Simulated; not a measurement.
Values are calculated unless marked as measured or tabulated.
Pm III, 59 electrons, occupied as [Xe] 4f3 6p2 (not the ground configuration). Level of theory: scalar-relativistic Kohn-Sham, XLYP, spin-unpolarised, spherical densities, point nucleus (a radial shooting solver on a logarithmic mesh with Libxc functionals).

X-ray form factor f0, the Fourier transform of the density (f0(0) = 59):

sin(theta)/lambda (1/angstrom),f0 (electrons)
0.05,57.858
0.1,55.162
0.15,52.049
0.2,48.946
0.25,45.863
0.3,42.849
0.4,37.439
0.5,33.075
0.6,29.509
0.8,23.891
1,19.923
1.25,16.737
1.5,14.518
2,10.761

Cost: the calculation behind this needed 0.14 s on one thread of Intel Xeon Platinum 8375C. The host was shared with other jobs.
